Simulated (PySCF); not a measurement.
# Where the electron goes

Compound: ethyldichloroborane, C2H5BCl2.
SMILES with atom numbers: `[CH3:1][CH2:2][B:3]([Cl:4])[Cl:5]` (hydrogens: H6, H7, H8 on C1; H9, H10 on C2)

Cartesian coordinates in Å at the PBE0-D3(BJ)/def2-SVP level; atoms count from 1:
```
atom  x, y, z in Å
C1    -1.2238    0.1900    0.2442
C2     0.0289   -0.5305   -0.2335
B3     1.3909    0.2208   -0.0943
Cl4    1.4896    1.8746    0.4789
Cl5    2.8926   -0.5841   -0.5265
H6    -1.1571    0.4453    1.3127
H7    -1.3768    1.1333   -0.3012
H8    -2.1232   -0.4279    0.1039
H9    -0.0545   -0.8064   -1.3028
H10    0.1512   -1.5058    0.2736
```

The calculation used TDDFT PBE0/def2-SVPD, vertical, gas phase, core orbitals frozen in the response in PySCF.

Frontier orbitals with the atoms that hold most of them (Löwdin shares over 4%, at most four atoms; ? is withheld):

| orbital | ε (eV) | atoms |
| --- | --- | --- |
| LUMO+2 | 1.14 | Cl5 34%, C1 16%, H8 12%, Cl4 12% |
| LUMO+1 | 0.10 | B3 47%, Cl4 12%, Cl5 11%, C1 7% |
| LUMO | -1.31 | B3 45%, Cl4 20%, Cl5 17%, C2 12% |
| HOMO | -8.97 | ? |
| HOMO-1 | -9.05 | ? |
| HOMO-2 | -9.48 | Cl5 52%, Cl4 30%, B3 8% |
| HOMO-3 | -9.95 | Cl4 26%, C2 20%, C1 18%, H10 8% |

Problem. Which atoms hold the HOMO, and with what shares?

Solution. Cl5 (bonded to B) 55%; C2 (bonded to B, C and 2 H) 13%; B3 (bonded to C and 2 Cl) 12%; Cl4 (bonded to B) 7%. By element: chlorine 62%, carbon 13% or more, boron 12%.

Problem. Give the leading atoms of the HOMO-1.

Solution. Cl4 (bonded to B) 66%; Cl5 (bonded to B) 14%; C2 (bonded to B, C and 2 H) 9%; B3 (bonded to C and 2 Cl) 7%. By element: chlorine 79%, carbon 9% or more, boron 7%.

Problem. The HOMO–LUMO gap is 7.66 eV. Where does the response calculation put the lowest singlet, and from which orbitals?

Solution. S1 is at 5.99 eV (f = 0.0003), 1.67 eV below the gap, made of HOMO→LUMO (95%). Without the coupling terms of the response equations the lowest excitation would equal the gap.

Problem. One configuration dominates each of S1, S2, S3, S6 and S8. Which, and how do the shares of the two leading atoms of either orbital change from the occupied to the empty one?

Solution. 
- S1 (5.99 eV, f 0.0003), HOMO→LUMO (95%): Cl5 55% → 17%, C2 13% → 12%, B3 12% → 45%, Cl4 7% → 20%
- S2 (6.06 eV, f 0.0001), HOMO-1→LUMO (96%): Cl4 66% → 20%, Cl5 14% → 17%, B3 7% → 45%
- S3 (7.07 eV, f 0.117), HOMO-2→LUMO (96%): Cl5 52% → 17%, Cl4 30% → 20%, B3 8% → 45%
- S6 (7.98 eV, f 0.056), HOMO→LUMO+1 (87%): Cl5 55% → 11%, C2 13% → at most 8%, B3 12% → 47%, Cl4 7% → 12%
- S8 (8.04 eV, f 0.040), HOMO-1→LUMO+1 (89%): Cl4 66% → 12%, Cl5 14% → 11%, B3 7% → 47%

One conformer stands for the species.

Run time: the TDDFT PBE0/def2-SVPD run behind this (10 atoms in its input) took 81 s of wall time on one thread (processor not recorded).
